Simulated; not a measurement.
The numbers below are computed, except where a source is named.
Es I, configuration [Rn] 5f11 7s2.

Level of theory: Dirac Kohn-Sham, PBEsol, spin-unpolarised, spherical densities, finite nucleus; open shells are shared between the two j in proportion to 2j + 1; Fermi nuclear charge, rms radius 5.85 fm (estimated from 0.836 A^(1/3) + 0.57 fm) (a radial shooting solver on a logarithmic mesh with Libxc functionals).

Energy parts (eV):
part                       energy
total                  -924142.83
kinetic                1180874.97
electron-nucleus      -2431535.52
Hartree                 341265.12
exchange-correlation    -14747.40

Orbitals (lengths in bohr, moments of r in powers of bohr; r(max) is where P^2 peaks; r(90%) holds 90 % of the orbital's charge):
[
 {"orbital": "1s1/2", "occ.": "2", "eigenvalue (eV)": "-138544.1", "<r^2>": "0.0002117", "r(90%)": "0.0228", "r(max)": "0.007069", "small-component weight": "1.51e-01"},
 {"orbital": "2s1/2", "occ.": "2", "eigenvalue (eV)": "-26624.72", "<r^2>": "0.003077", "r(90%)": "0.0802", "r(max)": "0.04327", "small-component weight": "3.62e-02"},
 {"orbital": "2p1/2", "occ.": "2", "eigenvalue (eV)": "-25780.34", "<r^2>": "0.002078", "r(90%)": "0.0689", "r(max)": "0.03013", "small-component weight": "3.65e-02"},
 {"orbital": "2p3/2", "occ.": "4", "eigenvalue (eV)": "-20234.23", "<r^2>": "0.003234", "r(90%)": "0.0838", "r(max)": "0.04002", "small-component weight": "2.98e-02"},
 {"orbital": "3s1/2", "occ.": "2", "eigenvalue (eV)": "-6873.790", "<r^2>": "0.01997", "r(90%)": "0.195", "r(max)": "0.1227", "small-component weight": "1.26e-02"},
 {"orbital": "3p1/2", "occ.": "2", "eigenvalue (eV)": "-6478.732", "<r^2>": "0.01777", "r(90%)": "0.187", "r(max)": "0.1129", "small-component weight": "1.26e-02"},
 {"orbital": "3p3/2", "occ.": "4", "eigenvalue (eV)": "-5176.528", "<r^2>": "0.02380", "r(90%)": "0.214", "r(max)": "0.1324", "small-component weight": "1.06e-02"},
 {"orbital": "3d3/2", "occ.": "4", "eigenvalue (eV)": "-4551.555", "<r^2>": "0.01768", "r(90%)": "0.191", "r(max)": "0.1011", "small-component weight": "1.05e-02"},
 {"orbital": "3d5/2", "occ.": "6", "eigenvalue (eV)": "-4299.292", "<r^2>": "0.01927", "r(90%)": "0.198", "r(max)": "0.1062", "small-component weight": "1.00e-02"},
 {"orbital": "4s1/2", "occ.": "2", "eigenvalue (eV)": "-1822.138", "<r^2>": "0.09123", "r(90%)": "0.407", "r(max)": "0.2720", "small-component weight": "4.70e-03"},
 {"orbital": "4p1/2", "occ.": "2", "eigenvalue (eV)": "-1638.231", "<r^2>": "0.09000", "r(90%)": "0.407", "r(max)": "0.2671", "small-component weight": "4.60e-03"},
 {"orbital": "4p3/2", "occ.": "4", "eigenvalue (eV)": "-1286.273", "<r^2>": "0.1159", "r(90%)": "0.461", "r(max)": "0.3040", "small-component weight": "3.84e-03"},
 {"orbital": "4d3/2", "occ.": "4", "eigenvalue (eV)": "-994.7128", "<r^2>": "0.1131", "r(90%)": "0.463", "r(max)": "0.2906", "small-component weight": "3.63e-03"},
 {"orbital": "4d5/2", "occ.": "6", "eigenvalue (eV)": "-931.8603", "<r^2>": "0.1210", "r(90%)": "0.479", "r(max)": "0.3009", "small-component weight": "3.45e-03"},
 {"orbital": "4f5/2", "occ.": "6", "eigenvalue (eV)": "-547.5446", "<r^2>": "0.1101", "r(90%)": "0.473", "r(max)": "0.2515", "small-component weight": "3.11e-03"},
 {"orbital": "4f7/2", "occ.": "8", "eigenvalue (eV)": "-530.1986", "<r^2>": "0.1137", "r(90%)": "0.480", "r(max)": "0.2559", "small-component weight": "3.04e-03"},
 {"orbital": "5s1/2", "occ.": "2", "eigenvalue (eV)": "-416.1312", "<r^2>": "0.3745", "r(90%)": "0.816", "r(max)": "0.5544", "small-component weight": "1.62e-03"},
 {"orbital": "5p1/2", "occ.": "2", "eigenvalue (eV)": "-340.4335", "<r^2>": "0.3995", "r(90%)": "0.847", "r(max)": "0.5658", "small-component weight": "1.52e-03"},
 {"orbital": "5p3/2", "occ.": "4", "eigenvalue (eV)": "-249.9208", "<r^2>": "0.5154", "r(90%)": "0.963", "r(max)": "0.6396", "small-component weight": "1.23e-03"},
 {"orbital": "5d3/2", "occ.": "4", "eigenvalue (eV)": "-138.8704", "<r^2>": "0.6267", "r(90%)": "1.08", "r(max)": "0.6784", "small-component weight": "1.02e-03"},
 {"orbital": "5d5/2", "occ.": "6", "eigenvalue (eV)": "-125.4509", "<r^2>": "0.6750", "r(90%)": "1.12", "r(max)": "0.7017", "small-component weight": "9.53e-04"},
 {"orbital": "6s1/2", "occ.": "2", "eigenvalue (eV)": "-57.6695", "<r^2>": "1.836", "r(90%)": "1.83", "r(max)": "1.166", "small-component weight": "3.88e-04"},
 {"orbital": "6p1/2", "occ.": "2", "eigenvalue (eV)": "-35.3131", "<r^2>": "2.310", "r(90%)": "2.07", "r(max)": "1.264", "small-component weight": "3.08e-04"},
 {"orbital": "6p3/2", "occ.": "4", "eigenvalue (eV)": "-21.5544", "<r^2>": "3.353", "r(90%)": "2.51", "r(max)": "1.484", "small-component weight": "2.11e-04"},
 {"orbital": "5f5/2", "occ.": "4.71429", "eigenvalue (eV)": "-5.4598", "<r^2>": "1.633", "r(90%)": "1.85", "r(max)": "0.8400", "small-component weight": "4.89e-04"},
 {"orbital": "7s1/2", "occ.": "2", "eigenvalue (eV)": "-4.0480", "<r^2>": "17.12", "r(90%)": "5.75", "r(max)": "3.243", "small-component weight": "3.63e-05"},
 {"orbital": "5f7/2", "occ.": "6.28571", "eigenvalue (eV)": "-3.6775", "<r^2>": "1.819", "r(90%)": "1.95", "r(max)": "0.8582", "small-component weight": "4.60e-04"},
 {"orbital": "7p1/2", "occ.": "0", "eigenvalue (eV)": "-1.2924", "<r^2>": "33.73", "r(90%)": "8.25", "r(max)": "4.309", "small-component weight": "1.71e-05"},
 {"orbital": "6d3/2", "occ.": "0", "eigenvalue (eV)": "-0.9405", "<r^2>": "17.19", "r(90%)": "6.23", "r(max)": "2.276", "small-component weight": "4.92e-05"},
 {"orbital": "6d5/2", "occ.": "0", "eigenvalue (eV)": "-0.5441", "<r^2>": "23.48", "r(90%)": "7.32", "r(max)": "2.543", "small-component weight": "3.67e-05"}
]

The highest occupied level is 5f7/2 at -3.677 eV. The electron density at the nucleus is 1.119e+07 e/bohr^3. For comparison, the ionisation energy in NIST's Atomic Spectra Database is 6.368 eV (measured). In exact Kohn-Sham theory the highest level is minus the ionisation energy, but local and semilocal functionals leave it too shallow, through self-interaction and a potential that decays too fast; potentials with the right tail come closer. The density falls to 0.001 e/bohr^3 at r = 5.05 bohr.

Beside tabulated values, note that spin-unpolarised runs miss the spin-polarisation part of the exchange energy of open shells.

The calculation behind this took 0.3 s of wall time on one thread (processor not recorded).
